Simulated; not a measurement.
Species: C$_{10}$H$_{8}$O, SMILES `Oc1ccc2ccccc2c1` (H–O–C–C torsion 180°) (charge 0, multiplicity 1).

Problem. Give a relaxed geometry from B3LYP-D3(BJ)/def2-SVP.

Solution. This is not unique; one that fits is the end point of this relaxation, one of several conformers (outside a Z-matrix the atoms follow the SMILES, hydrogens last).
Z-matrix (Å, degrees):
```
C
C 1 1.4211
C 2 1.3822 1 120.77
O 3 1.3576 2 123.41 1 180.00
H 4 0.9663 3 109.35 2 0.00
H 2 1.0946 3 120.17 4 0.00
C 3 1.4219 4 116.42 5 -180.00
C 7 1.3745 3 120.06 4 -180.00
H 7 1.0915 8 121.75 3 -180.00
H 8 1.0931 7 119.89 9 0.00
C 1 1.4224 2 122.26 6 0.00
C 11 1.3793 1 120.87 2 180.00
H 12 1.0928 11 119.93 1 -180.00
H 11 1.0932 12 120.36 13 0.00
C 12 1.4172 13 119.55 11 180.00
C 15 1.3793 12 119.98 13 -180.00
H 15 1.0924 16 120.27 12 -180.00
H 16 1.0933 15 120.45 17 0.00
C 16 1.4205 18 118.64 15 -180.00
```
